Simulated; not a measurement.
Results of a calculation; reference values are marked as such.
Cu3+, configuration [Ne] 3s2 3p5.75 3d8 4s0.25 (fractional occupations, a model configuration). Level of theory: scalar-relativistic Kohn-Sham, Wu-Cohen GGA, spin-polarised, spherical densities, finite nucleus; open shells are filled with parallel spins first; Fermi nuclear charge, rms radius 3.8823 fm (a radial shooting solver on a logarithmic mesh with Libxc functionals).

Local quantities along the radius. ELF = 1/(1 + alpha^2) is the electron localisation function; alpha = (tau - tau_W)/tau_unif compares the Pauli kinetic energy density with that of the uniform gas (summed over spins); r v_xc is r times the local exchange-correlation potential of spin up (hartree bohr); 4 pi r^2 rho is in e/bohr; s = |grad rho|/(2 (3 pi^2)^(1/3) rho^(4/3)) is the reduced gradient. tau is taken from the large components.

r (bohr),ELF,alpha,r v_xc,4 pi r^2 rho,s
0.003791,1.000,0.01865,-0.1242,2.695,0.4596
0.004936,1.000,0.02013,-0.1485,4.225,0.4529
0.006428,1.000,0.02244,-0.1787,6.492,0.4528
0.00837,0.999,0.02606,-0.2152,9.719,0.4597
0.01081,0.999,0.03159,-0.2568,13.92,0.4735
0.01408,0.998,0.04103,-0.3057,19.31,0.4967
0.01833,0.997,0.05777,-0.3589,25.34,0.5312
0.02387,0.992,0.09004,-0.4128,30.97,0.5801
0.03083,0.976,0.1557,-0.4607,34.59,0.6435
0.04015,0.911,0.3116,-0.5002,35.06,0.7206
0.05228,0.684,0.6802,-0.5267,32.23,0.7739
0.06808,0.364,1.323,-0.5458,28.69,0.6994
0.08794,0.293,1.554,-0.5731,28.54,0.4595
0.1145,0.499,1.002,-0.6809,33.59,0.2967
0.1491,0.749,0.5788,-0.8091,39.50,0.3458
0.1942,0.807,0.4883,-0.8704,38.29,0.5054
0.2508,0.622,0.7801,-0.8533,28.73,0.6900
0.3266,0.235,1.803,-0.8008,19.18,0.6346
0.4252,0.315,1.473,-0.8947,18.44,0.2537
0.5537,0.679,0.6870,-1.083,21.94,0.2748
0.721,0.770,0.5460,-1.149,20.02,0.4720
0.9314,0.676,0.6928,-1.078,12.80,0.7255
1.213,0.403,1.216,-0.9203,5.770,1.095
1.579,0.145,2.430,-0.7234,2.002,1.634
2.056,0.053,4.215,-0.5174,0.5850,2.451
2.656,0.031,5.573,-0.3913,0.1499,3.986
3.459,0.021,6.747,-0.3560,0.02609,8.085
4.504,0.009,10.42,-0.2024,0.002354,21.86

On this mesh the ELF has minima near r = 0.077, 0.37 bohr, which separate the shells, and maxima near 0.19 (0.81), 0.72 (0.77).

Self-consistent cycle (total energy in hartree, residual of the potential): 1: -1644.853895, 8e+00; 2: -1649.506483, 4e+00; 3: -1651.079957, 6e-01; 4: -1651.091670, 7e-01; 5: -1651.163762, 8e-02; 6: -1651.164973, 1e-02; 7: -1651.165003, 8e-03; 8: -1651.165013, 4e-04; 9: -1651.165013, 2e-05; 10: -1651.165012, 2e-05; 11: -1651.165012, 3e-06; 12: -1651.165012, 2e-06; 13: -1651.165012, 1e-07; 14: -1651.165012, 6e-08; 15: -1651.165012, 6e-08; 16: -1651.165012, 5e-09.

The calculation behind this took 0.15 s (wall time) on one thread of Arm Neoverse V2. The host was shared with other jobs, which can slow a run.
